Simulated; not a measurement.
Task: The einsteinium ion Es3+, configuration [Rn] 5f10 (the NIST ground configuration). Method: scalar-relativistic Kohn-Sham, r2SCAN, spin-polarised, spherical densities, finite nucleus; open shells are filled with parallel spins first (spin-orbit coupling, left out, can overturn this in heavy ions); meta-GGA in the generalised Kohn-Sham scheme; Fermi nuclear charge, rms radius 5.85 fm (estimated from 0.836 A^(1/3) + 0.57 fm); computed with a radial shooting solver on a logarithmic mesh with Libxc functionals. Some entries of the table are withheld. Estimate them.

orbital,occ.,eigenvalue (eV),<r> (bohr)
1s down,1,-139166.3,0.01220
1s up,1,-139166.3,0.01220
2s down,1,-26845.08,0.05114
2s up,1,-26845.08,0.05114
2p up,3,-21682.04,0.04873
2p down,3,-21682.03,0.04873
3s up,1,-6972.827,0.1321
3s down,1,-6972.005,0.1321
3p up,3,-5559.523,0.1381
3p down,3,-5558.646,0.1381
3d up,5,-4465.647,0.1263
3d down,5,-4464.976,0.1263
4s up,1,-1880.887,0.2840
4s down,1,-1880.518,0.2840
4p up,3,-1419.277,0.3089
4p down,3,-1419.061,0.3089
4d up,5,-1000.483,0.3195
4d down,5,-1000.198,0.3195
4f up,7,-575.0900,0.3101
4f down,7,-574.4294,0.3101
5s up,1,-455.1178,0.5804
5s down,1,-452.9207,0.5790
5p up,3,-308.8081,0.6564
5p down,3,-305.7739,0.6547
5d up,5,(1),0.7575
5d down,5,(2),0.7564
6s up,1,-89.3546,1.263
6s down,1,-86.7323,1.275
6p up,3,(3),(4)
6p down,3,(5),(6)
5f up,7,-35.2675,1.079
5f down,3,-31.9682,1.101

Result: 
(1) 5d up eigenvalue (eV): -165.9957
(2) 5d down eigenvalue (eV): -162.4204
(3) 6p up eigenvalue (eV): -53.7859
(4) 6p up <r> (bohr): 1.559
(5) 6p down eigenvalue (eV): -52.1377
(6) 6p down <r> (bohr): 1.580

Time and hardware: the calculation behind this took 0.25 s on one thread (processor not recorded).
